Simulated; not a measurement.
U III, configuration [Rn] 5f4.

Method: scalar-relativistic Kohn-Sham, r2SCAN, spin-unpolarised, spherical densities, finite nucleus; meta-GGA in the generalised Kohn-Sham scheme; Fermi nuclear charge, rms radius 5.8571 fm; computed with a radial shooting solver on a logarithmic mesh with Libxc functionals.

Energy parts (eV):
part                       energy
total                  -760940.58
kinetic                 893702.00
electron-nucleus      -1924266.66
Hartree                 282467.50
exchange-correlation    -12843.40

Orbitals (lengths in bohr, moments of r in powers of bohr; <r^-3> diverges for s and p1/2):
| orbital | occ. | eigenvalue (eV) | <r^2> | <r^-3> |
|---|---|---|---|---|
| 1s | 2 | -116059.9 | 0.0002620 | - |
| 2s | 2 | -21745.16 | 0.003912 | - |
| 2p | 6 | -18076.72 | 0.003497 | 47520 |
| 3s | 2 | -5511.615 | 0.02502 | - |
| 3p | 6 | -4489.366 | 0.02684 | 11550 |
| 3d | 10 | -3597.569 | 0.02238 | 1280 |
| 4s | 2 | -1419.487 | 0.1156 | - |
| 4p | 6 | -1084.308 | 0.1347 | 3034 |
| 4d | 10 | -744.2978 | 0.1473 | 306.8 |
| 4f | 14 | -384.4728 | 0.1474 | 68.32 |
| 5s | 2 | -322.9081 | 0.5006 | - |
| 5p | 6 | -219.7263 | 0.6358 | 706.6 |
| 5d | 10 | -109.6516 | 0.8933 | 58.26 |
| 5f | 4 | -12.8795 | 2.968 | 5.103 |
| 6s | 2 | -59.0264 | 2.495 | - |
| 6p | 6 | -34.6849 | 3.776 | 109.9 |

The highest occupied level is 5f at -12.880 eV. For comparison, the ionisation energy in NIST's Atomic Spectra Database is 19.8 eV (measured). In exact Kohn-Sham theory the highest level is minus the ionisation energy, but local and semilocal functionals leave it too shallow, through self-interaction and a potential that decays too fast; potentials with the right tail come closer. Summed over all electrons, <r^2> = 58.31 bohr^2, which gives a Langevin (diamagnetic) susceptibility term of -46.2 x 10^-6 cm^3/mol.

Beside tabulated values, note that spin-unpolarised runs miss the spin-polarisation part of the exchange energy of open shells, and scalar-relativistic runs lack spin-orbit coupling.

The calculation behind this took 0.15 s on one thread (processor not recorded).
